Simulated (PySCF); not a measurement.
Job file and geometry (Å, from PBE0-D3(BJ)/def2-SVP) of an NMR shielding run on In(H2O)Me3, C3H11InO, PySCF 2.14.0, density-fitted response routines, GIAO PBE0/pcSseg-1 In:def2-TZVP NMR shielding, core potentials past Kr, else non-relativistic, gas phase; density fitting, a coarse starting grid and PySCF grid level 2 are the driver's defaults:

```
$ OMP_NUM_THREADS=1 python probes_run.py task.json out

{"job": {"kind": "nmr", "xc": "PBE0", "basis": {"default": "pcSseg-1", "In": "def2-TZVP"}}, "charge": 0, "multiplicity": 1}
In    -0.092152     0.070719    -0.337577
O      0.189079     0.130667     2.098199
H      1.136927     0.127199     2.281414
H     -0.135920    -0.715064     2.431671
C      2.070297     0.174703    -0.640670
H      2.301240     0.171886    -1.718064
H      2.590626    -0.688039    -0.194753
H      2.494174     1.100880    -0.220794
C     -1.324340     1.833503    -0.646560
H     -1.536806     1.963377    -1.719756
H     -0.812002     2.741008    -0.293225
H     -2.286349     1.744346    -0.120201
C     -1.023861    -1.904645    -0.219656
H     -1.852335    -1.916722     0.507505
H     -0.299860    -2.687710     0.055244
H     -1.453068    -2.180060    -1.196365
```

Question: Write the output of this run.

Answer: 
```
coarse grid: 56000 points
cycle   1  E = -384.9320786288  dE = -3.185e+01  |g| = 2.240e+00  |ddm| = 4.550e+01
cycle   2  E = -380.1829427524  dE =  4.749e+00  |g| = 5.346e+00  |ddm| = 1.081e+01
cycle   3  E = -386.0063405343  dE = -5.823e+00  |g| = 3.799e-01  |ddm| = 7.859e+00
cycle   4  E = -386.0056688922  dE =  6.716e-04  |g| = 4.243e-01  |ddm| = 5.894e-01
cycle   5  E = -386.0354640672  dE = -2.980e-02  |g| = 2.602e-02  |ddm| = 2.320e-01
cycle   6  E = -386.0355724731  dE = -1.084e-04  |g| = 1.283e-02  |ddm| = 3.194e-02
cycle   7  E = -386.0356085835  dE = -3.611e-05  |g| = 3.370e-03  |ddm| = 1.330e-02
cycle   8  E = -386.0356113476  dE = -2.764e-06  |g| = 6.999e-04  |ddm| = 4.045e-03
final grid: 117968 points
cycle   9  E = -386.0356242714  dE = -3.258e-08  |g| = 7.241e-04  |ddm| = 2.399e-03
cycle  10  E = -386.0356241987  dE =  7.272e-08  |g| = 8.907e-04  |ddm| = 1.690e-03
cycle  11  E = -386.0356243998  dE = -2.012e-07  |g| = 9.791e-05  |ddm| = 9.387e-04
cycle  12  E = -386.0356244018  dE = -2.004e-09  |g| = 1.209e-05  |ddm| = 9.089e-05
cycle  13  E = -386.0356244019  dE = -2.422e-11  |g| = 3.570e-06  |ddm| = 1.585e-05
converged SCF energy = -386.0356244019

GIAO shielding tensors (ppm)
atom      isotropic    diamagn.    paramagn.     s11        s22        s33       span
  0 In         nan         nan         nan        nan        nan        nan        nan
  1 O      309.939     386.681     -76.741    275.625    309.809    344.383     68.758
  2 H       29.802      31.222      -1.420     21.102     26.313     41.992     20.890
  3 H       29.820      31.260      -1.440     21.057     26.528     41.875     20.817
  4 C      192.995     252.282     -59.287    184.526    194.623    199.836     15.310
  5 H       31.555      30.004       1.552     26.185     28.084     40.397     14.213
  6 H       31.679      31.319       0.361     26.303     29.188     39.546     13.243
  7 H       31.551      30.897       0.654     26.339     28.769     39.544     13.205
  8 C      193.459     251.875     -58.416    184.417    194.319    201.641     17.224
  9 H       31.703      29.724       1.980     26.352     28.208     40.550     14.198
 10 H       31.327      30.470       0.857     25.659     28.797     39.526     13.867
 11 H       31.313      30.467       0.846     25.632     28.818     39.489     13.857
 12 C      192.997     252.186     -59.189    183.830    195.436    199.724     15.895
 13 H       31.712      31.014       0.698     26.659     28.889     39.587     12.928
 14 H       31.567      31.179       0.388     26.083     29.105     39.513     13.430
 15 H       31.534      30.004       1.530     26.086     28.146     40.371     14.286
```

Question: Turn these shieldings into chemical shifts. Referencing at the same level of theory: ¹⁷O (σref 334.56) vs H2O; TMS for ¹H (σref 31.27), ¹³C (σref 184.41).

Answer: Averaging equivalent atoms: O 1: 24.6; H 2/3: 1.46; H 5/6/7/9/10/11/13/14/15: -0.28; C 4/8/12: -8.7 ppm. No reference was computed at this level for In. Experimental scales use liquid or dissolved standards, which lie at an offset from isolated H2O (liquid H2O: subtract about 36 ppm).

In is described by an effective core potential, so it has no shielding of its own here; spin–orbit effects on the atoms bonded to it, which can be large, are absent, and the values of these neighbours are rough.

Size and cost of the density-fitted run: 173 basis functions, 22 s wall time on 1 thread of an Arm Neoverse V2, shared host; peak memory 1.1 GiB.
